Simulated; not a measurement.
Values are calculated unless marked as measured or tabulated.
Cm X, configuration [Hg] 5f5 6p2. Level of theory: Dirac Kohn-Sham, LDA (Slater exchange, Perdew-Wang correlation), spin-unpolarised, spherical densities, finite nucleus; open shells fill j = l - 1/2 first; Fermi nuclear charge, rms radius 5.8153 fm (a radial shooting solver on a logarithmic mesh with Libxc functionals). Some entries of the table are withheld. Estimate them.

orbital  occ.  eigenvalue (eV)  <1/r> (bohr^-1)
1s1/2       2        -128396.9            132.3
2s1/2       2        -24484.08            33.78
2p1/2       2        -23686.10            33.81
2p3/2       4        -18951.90            23.94
3s1/2       2        -6361.822            12.24
3p1/2       2        -5989.921            12.16
3p3/2       4        -4887.071            9.543
3d3/2       4        -4292.657            9.450
3d5/2       6        -4074.232            8.945
4s1/2       2        -1755.836            5.255
4p1/2       2              (1)              (2)
4p3/2       4              (3)              (4)
4d3/2       4        -1016.721              (5)
4d5/2       6        -963.3891              (6)
4f5/2       6        -602.5881            3.649
4f7/2       8        -588.1749            3.582
5s1/2       2        -496.5107            2.374
5p1/2       2        -427.2564            2.265
5p3/2       4        -352.9651            1.926
5d3/2       4        -250.4197            1.716
5d5/2       6        -239.1287            1.649
6s1/2       2        -170.6859            1.075
6p1/2       2        -147.3905           0.9941
6p3/2       0        -130.6441           0.8750
5f5/2       5        -125.9235            1.248
5f7/2       0        -124.0983            1.226

Answer. 
(1) 4p1/2 eigenvalue (eV): -1584.602
(2) 4p1/2 <1/r> (bohr^-1): 5.152
(3) 4p3/2 eigenvalue (eV): -1290.494
(4) 4p3/2 <1/r> (bohr^-1): 4.249
(5) 4d3/2 <1/r> (bohr^-1): 4.076
(6) 4d5/2 <1/r> (bohr^-1): 3.898

Time and hardware: the calculation behind this took 0.18 s (wall time) on one thread (processor not recorded).
